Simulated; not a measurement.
Series CoX2: CAM-B3LYP-D4/def2-TZVP single points on relaxed structures, gas phase. HOMO and LUMO are taken over both spins. Binding counts from free atoms in the multiplicity of their measured ground term, without zero-point energy. Names give formal oxidation states. The structures are stationary points that may keep the symmetry of their start.

```tsv
species	atoms	state	geometry	HOMO (eV)	LUMO (eV)	gap (eV)	binding per atom (eV)	point group (within 0.1 Å)
CoF2	3	quartet	r2SCAN-D4/def2-TZVP	-10.62	-3.08	7.55	3.31	D∞h
CoCl2	3	quartet	PBE0-D4/def2-TZVP	-10.52	-2.92	7.59	2.60	D∞h
Co(SH)2 (CoH2S2)	5	quartet	r2SCAN-D4/def2-TZVP	-8.49	-2.51	5.98	2.71	C2h
Co(OMe)2 (C2H6CoO2)	11	quartet	r2SCAN-D4/def2-SVP	-8.60	-0.96	7.64	3.80	–
```

Problem. Estimate the rows for CoBr2 (quartet, PBE0-D4/def2-TZVP geometry); Co(NH2)2 (CoN2H4) (quartet, PBE0-D4/def2-TZVP geometry).

Solution. 
| species | atoms | state | geometry | HOMO (eV) | LUMO (eV) | gap (eV) | binding per atom (eV) | point group (within 0.1 Å) |
| --- | --- | --- | --- | --- | --- | --- | --- | --- |
| CoBr2 | 3 | quartet | PBE0-D4/def2-TZVP | -9.92 | -3.02 | 6.89 | 2.30 | D∞h |
| Co(NH2)2 (CoN2H4) | 7 | quartet | PBE0-D4/def2-TZVP | -7.38 | -1.33 | 6.05 | 3.20 | D2h |

The gap (eV) runs from 5.98 (Co(SH)2) to 7.64 (Co(OMe)2).

Timing: 19 of the runs behind this (inputs of 3 to 11 atoms) took 5.5 s to 3.3 min of wall time each (median 24 s), on 2 to 4 threads of various AMD EPYC, Arm Neoverse and Intel Xeon processors. The hosts were shared, so the times are rough. The program was a development build.
